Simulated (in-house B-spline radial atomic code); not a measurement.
Radial electron density of neutral astatine, [Xe] 4f14 5d10 6s2 (6p1/2)2 (6p3/2)3. Method: Dirac-Hartree-Fock, average of the jj configuration, Fermi nucleus of rms radius 5.53912 fm. Calculated with a B-spline radial code for spherical atoms.

Columns: r (bohr), 4πr²n(r) (electrons per bohr), bar.

```
 0.00037    3.471 #
0.000463    4.897 #
0.000581    6.893 ##
0.000728    9.618 ###
0.000913    13.34 ####
 0.00114    18.22 #####
 0.00143    24.78 #######
  0.0018    33.42 #########
 0.00225    43.96 ############
 0.00283     57.1 ################
 0.00354    71.93 ####################
 0.00444    88.12 ########################
 0.00557      104 #############################
 0.00698    117.2 ################################
 0.00875    125.2 ###################################
   0.011    126.4 ###################################
  0.0137    121.3 ##################################
  0.0172      114 ################################
  0.0216    112.1 ###############################
  0.0271    122.1 ##################################
  0.0339    141.8 #######################################
  0.0425      159 ############################################
  0.0533    157.9 ############################################
  0.0669    139.7 #######################################
  0.0838    128.1 ###################################
   0.105    140.4 #######################################
   0.132    153.5 ##########################################
   0.165    132.6 #####################################
   0.207    96.27 ###########################
   0.259    91.83 #########################
   0.325    105.6 #############################
   0.408    90.09 #########################
   0.511    54.43 ###############
    0.64    34.15 #########
   0.803    28.72 ########
    1.01    21.74 ######
    1.26    13.09 ####
    1.58     7.48 ##
    1.98    4.924 #
    2.49    3.195 #
    3.12    1.707 
     3.9   0.6958 
     4.9   0.1988 
    6.14  0.03867 
    7.69 0.004616 
    9.64 0.000293
```

On this grid the curve has 4 maxima, near 0.011, 0.0425, 0.132, 0.325 bohr.

The 6p1/2 radial function P(r) = rR(r), positive near the nucleus, with its small component Q(r) (sign convention: Q ≈ (P' + κP/r)/2c):

```
r (bohr)         P           Q
0.000235  0.001187    0.003543
 0.00037   0.00186    0.005053
0.000581   0.00285     0.00713
0.000913  0.004386    0.009971
 0.00143  0.006843     0.01373
 0.00225   0.01099     0.01859
 0.00354   0.01809     0.02439
 0.00557   0.03022      0.0304
 0.00875   0.04993     0.03475
  0.0137   0.07802     0.03413
  0.0216    0.1075      0.0243
  0.0339    0.1086    0.004524
  0.0533   0.03347    -0.01585
  0.0838   -0.1114    -0.01738
   0.132   -0.1387    0.003516
   0.207    0.1086     0.01333
   0.325    0.1995   -0.002852
   0.511   -0.2146   -0.008431
   0.803   -0.2828     0.00259
    1.26    0.3571    0.005423
    1.98    0.7395    0.001432
    3.12    0.4901  -0.0004522
     4.9    0.1451  -0.0002901
    7.69   0.01562  -4.001e-05
```

The run behind this needed 1.5 s of wall time on one thread (processor not recorded).
